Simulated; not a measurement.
A set of 12 reactions (silylene extrusion), with CCSD(T)/CBS values in kJ/mol:

```json
{"reaction": "`C=C[Si](N)(Cl)OC` → `C=CCl` + `CO[Si]N`", "ΔE": "306.5"}
{"reaction": "`C[SiH](C)CCl` → `CCl` + `C[Si]C`", "ΔE": "230.6"}
{"reaction": "`F[SiH](F)C#C[SiH3]` → `C#C[SiH](F)F` + `[SiH2]`", "ΔE": "271.0"}
{"reaction": "`COC(=N)[SiH2]F` → `COC=N` + `F[SiH]`", "ΔE": "197.0"}
{"reaction": "`F[Si](F)(Cl)I` → `FI` + `F[Si]Cl`", "ΔE": "529.0"}
{"reaction": "`F[SiH2][CH2][AlH2]` → `[CH3][AlH2]` + `F[SiH]`", "ΔE": "226.5"}
{"reaction": "`BN(CC)[SiH2]Cl` → `BNCC` + `[SiH]Cl`", "ΔE": "245.5"}
{"reaction": "`CC[SiH]([AlH2])S` → `C[CH2][AlH2]` + `[SiH]S`", "ΔE": "187.1"}
{"reaction": "`OB(O)OC[SiH3]` → `COB(O)O` + `[SiH2]`", "ΔE": "203.3"}
{"reaction": "`[SiH3]C[CH2][GeH3]` → `C[CH2][GeH3]` + `[SiH2]`", "ΔE": "227.9"}
{"reaction": "`C=C[Si](N)(Cl)OC` → `C=COC` + `N[Si]Cl`", "ΔE": "289.6"}
{"reaction": "`C=C([SiH3])S` → `C=CS` + `[SiH2]`", "ΔE": "238.7"}
```

Calculated with an electronic-structure code (gas phase, PBE0-D4/def2-TZVP geometries, no zero-point term in ΔE). CCSD(T)/CBS is the MP2 limit (def2-TZVPP, def2-QZVPP) plus CCSD(T) − MP2 in def2-TZVPP, frozen cores. This one scheme is used for every species. DFT in def2-TZVPP. B3LYP here is the variant with VWN-RPA as its local correlation; programs differ in this. def2 core potentials past Kr. For Ge, I outer-core shells are correlated without core-valence functions, which leaves a few kJ/mol of doubt a bond. Scalar relativity is left out up to krypton. One conformer a species, not always the lowest. Close contacts that the SMILES don't draw, and that count in the energies: S···Al 2.51 Å in `CC[SiH]([AlH2])S`.

**Question.** Give the mean, mean absolute and largest difference (level minus CCSD(T)/CBS, kJ/mol) for: PBE-D4, r2SCAN-D4, B3LYP-D4, ωB97X-V, ωB97M-V, PBE, r2SCAN, PBE0, B3LYP, SCS-MP2/def2-TZVPP, CCSD/def2-TZVPP, CCSD(T)/def2-TZVPP, HF/def2-QZVPP, MP2/CBS(def2). (Estimate.)

**Answer.** The program gave:
```tsv
level	mean	mean absolute	largest
PBE-D4	-7.9	12.6	-35.8
r2SCAN-D4	14.2	14.8	22.1
B3LYP-D4	-10.5	10.5	-29.2
ωB97X-V	6.0	7.1	10.6
ωB97M-V	-8.3	8.3	-19.2
PBE	-18.8	18.8	-49.5
r2SCAN	11.2	12.5	20.4
PBE0	-3.3	7.4	-24.2
B3LYP	-27.9	27.9	-47.4
SCS-MP2/def2-TZVPP	1.5	2.9	9.7
CCSD/def2-TZVPP	-8.7	8.7	-12.9
CCSD(T)/def2-TZVPP	-5.6	5.6	-6.9
HF/def2-QZVPP	-16.5	17.1	-39.8
MP2/CBS(def2)	20.3	20.3	37.6
```

The largest T1 diagnostic in the set is 0.016, for `[SiH]S` (customary mark 0.02).

CCSD(T)/CBS is a level of theory with its own doubt, and the functionals carry their triple-zeta basis error, so these figures describe this set and don't rank the functionals.

Wall-clock times of runs on species here (2 to 15 atoms): PBE0-D4/def2-TZVPP single point (31 runs), 0.25 to 7 s each on 2 to 4 threads, plus one NVIDIA H100 GPU for 4 of the runs; wB97X-V/def2-TZVPP single point (31 runs), 0.7 to 15 s each on 2 to 4 threads, plus one NVIDIA H100 GPU for 4 of the runs; MP2/def2-QZVPP single point (18 runs), 3 to 49 s each on 2 to 4 threads, plus one NVIDIA H100 GPU for 4 of the runs; PBE0-D4/def2-TZVP vibrational analysis (24 runs), 0.9 s to 3 min each on 2 to 4 threads. They ran on various AMD EPYC, Arm Neoverse and Intel Xeon processors (where recorded). Some hosts and some GPUs were shared with other jobs. The program was a development build.
